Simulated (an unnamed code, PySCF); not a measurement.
H4N2Zn (SMILES [NH2][Zn][NH2]), singlet, at a GFN2-xTB geometry (such geometries of metal compounds can be far from the true shape). Base run: CASSCF(6,5)/6-31G in PySCF.

Here is a job for PySCF.
```python
from pyscf import gto, scf, mcscf
import numpy

mol = gto.Mole()
mol.atom = '''
    Zn    0.006582    0.146942    0.063914
    N     1.151653    0.235476   -1.365862
    H     1.938844   -0.397383   -1.318310
    H     1.519156    1.119459   -1.685020
    N    -1.188519   -0.770571    1.111702
    H    -2.137879   -0.829503    0.769422
    H    -1.259519   -0.555170    2.095613
'''
mol.basis = '6-31g'
mol.charge = 0
mol.spin = 0
mol.verbose = 4
mol.build()

mf = scf.RHF(mol)
mf.kernel()
mc = mcscf.CASSCF(mf, 5, 6)
mc.fix_spin_(ss=0.0)
mc.kernel()
occ = numpy.linalg.eigvalsh(mc.fcisolver.make_rdm1(mc.ci, mc.ncas, mc.nelecas))[::-1]
ss = mc.fcisolver.spin_square(mc.ci, mc.ncas, mc.nelecas)[0]
print('natural occupations', occ.round(4), ' <S^2>', round(ss, 4))
```

Programs used: unnamed code, PySCF; a row that names a program was run with it.

Each row names what was changed in the base input (with any setting that the change needs).

```csv
change,ΔE vs base (mEh),natural occupations,<S^2> of the state
base,0.000,2.00 1.98 1.97 0.03 0.02,0.00
solver = newton,-0.015,2.00 1.98 1.97 0.03 0.02,0.00
correction = SC-NEVPT2,-460.4,2.00 1.98 1.97 0.03 0.02,0.00
"active space = 2 electrons, 3 orbitals",16.106,1.97 0.03 0.00,0.00
start = MP2 natural orbitals,-0.015,2.00 1.98 1.97 0.03 0.02,0.00
"code = unnamed; correction = SC-NEVPT2, all electrons",[?],-,-
"active space = 10 electrons, 8 orbitals",[?],[?],0.00
fix_spin_ = off,0.000,2.00 1.98 1.97 0.03 0.02,0.00
orbitals = fixed (CASCI); correction = SC-NEVPT2,-457.4,2.00 2.00 2.00 0.00 0.00,0.00
orbitals = fixed (CASCI),[?],2.00 2.00 2.00 0.00 0.00,0.00
code = unnamed,-14.150,-,-
```

**Question.** Complete the blanks.

**Answer.** 
- code = unnamed; correction = SC-NEVPT2, all electrons, ΔE vs base (mEh): -483.5
- active space = 10 electrons, 8 orbitals, ΔE vs base (mEh): -27.287
- active space = 10 electrons, 8 orbitals, natural occupations: 2.00 2.00 1.98 1.98 1.97 0.03 0.02 0.02
- orbitals = fixed (CASCI), ΔE vs base (mEh): 30.275

Active orbitals are taken around the Fermi level unless the row says otherwise; CASSCF can end in different local minima, and two programs can end on different orbitals. State-averaged rows give the lowest state.

The unnamed code warned in this series: other orbitals give a lower active-space energy.
